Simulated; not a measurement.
F$_{6}$In$_{2}$, singlet, at a GFN2-xTB geometry (such geometries of metal compounds can be far from the true shape) (all electrons, no relativity); HF/STO-3G.

A correct input:

Input for the program:
Input:
```yaml
crystal:
  periodic: [false, false, false]
  atoms:
    - {symbol: In, position_ang: [1.74099169, -0.01457952, -0.01075357]}
    - {symbol: In, position_ang: [-1.74099169, 0.01457952, 0.01075357]}
    - {symbol: F, position_ang: [0.01100929, 1.31810804, -0.00467725]}
    - {symbol: F, position_ang: [2.57153792, 0.70450355, 1.59715992]}
    - {symbol: F, position_ang: [2.53945477, -0.74730434, -1.62872896]}
    - {symbol: F, position_ang: [-0.01100929, -1.31810804, 0.00467725]}
    - {symbol: F, position_ang: [-2.55148641, -0.69320596, 1.63384055]}
    - {symbol: F, position_ang: [-2.55950628, 0.73600675, -1.60227151]}
basis:
  gaussian:
    orbitals: STO-3G
hamiltonian:
  xc: hf
```

It converges to -11954.11192 Eh.

Edit:
Input:
```diff
   gaussian:
-    orbitals: STO-3G
+    orbitals_basis: STO-3G
 hamiltonian:
```

Q: What does the program do after this edit?

A: A key is misspelt. The program stops before any SCF cycle: `Error: YAML parse error: error: line 14 column 5: unknown field 'orbitals_basis', expected one of orbitals, fitting, final_grid, nuclear_model, ghost_atoms, point_charges, symmetry_tolerance_ang, pivot_positions_ang, initial_orbitals, maximum_overlap, occupati`.

Edit:
```diff
 crystal:
-  periodic: [false, false, false]
   atoms:
```

Q: What does the program do after this edit?

A: periodic was left out. The program stops before any SCF cycle: `Error: YAML parse error: error: line 2 column 3: crystal: missing field 'lattice' (a structure is typed as 'lattice' and 'atoms', a molecule's as 'atoms' in Å alone, or read from a run's directory, 'checkpoint')`.

Edit:
```diff
   xc: hf
+total_charge: 0.5
```

Q: What happens when this is run?

A: The charge isn't a whole number. The program stops before any SCF cycle: `Error: invalid value for 'total_charge': a molecule in open space takes a whole number`.

Edit:
```diff
   xc: hf
+accuracy: tight
```

Q: What does the program do after this edit?

A: accuracy has a value that isn't offered. The program stops before any SCF cycle: `Error: YAML parse error: error: line 17 column 1: unknown variant 'tight', expected one of low, medium, high`.
